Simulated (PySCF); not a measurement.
phosphoric acid (H3O4P), singlet, geometry from GFN2-xTB; MP2/STO-3G run with PySCF.

This input is right and runs as meant.

Here is a job for PySCF.
```python
from pyscf import gto, scf, mp

mol = gto.M(
    atom='''
O 
P  1 1.587799
O  2 1.464590 1 115.410522
O  2 1.587799 3 115.410522 1 -120.000000
O  2 1.587799 3 115.410522 4 -120.000000
H  1 0.954897 2 109.399747 3 36.331598
H  4 0.954897 2 109.399747 3 36.331598
H  5 0.954897 2 109.399747 3 36.331599
''',
    basis='sto-3g',
    verbose=3,
)

mf = scf.RHF(mol)
mf.kernel()

pt = mp.MP2(mf)
pt.kernel()
print('E(MP2) = %.10f' % pt.e_tot)
mf.analyze()
```

It converges to -634.07014 Eh.

Edit:
```diff
 mf = scf.RHF(mol)
-mf.kernel()
+mf.kernel
+print('E =', mf.e_tot)
 print('E(MP2) = %.10f' % pt.e_tot)
-mf.analyze()
```

Question: What does the program do after this edit?

Answer: mf.kernel was named but not called. The script prints E = 0, as no SCF has run by then; the correlated step runs the SCF itself and ends at -634.07014 Eh, so the printed SCF energy alone is wrong.

Edit:
```diff
 mf = scf.RHF(mol)
+mf.max_cycle = 2
 mf.kernel()
```

Question: Predict the outcome of the edited job.

Answer: max_cycle is too small for the SCF. The run doesn't converge: `SCF not converged.`.

Edit:
```diff
 O  2 1.464590 1 115.410522
-O  2 1.587799 3 115.410522 1 -120.000000
+O  2 1.587799 3 2.014294 1 -120.000000
 O  2 1.587799 3 115.410522 4 -120.000000
```

Question: What happens when this is run?

Answer: The angle in row 4 of the Z-matrix is in radians. The run ends without an error, but with the wrong result: -496.64534 Eh against -634.07014 Eh for the correct input (137.42 Eh). Signs: nuclear repulsion 521.78 Eh in place of 281.65 Eh; MP2 correlation energy -0.1719 Eh in place of -0.1815 Eh.
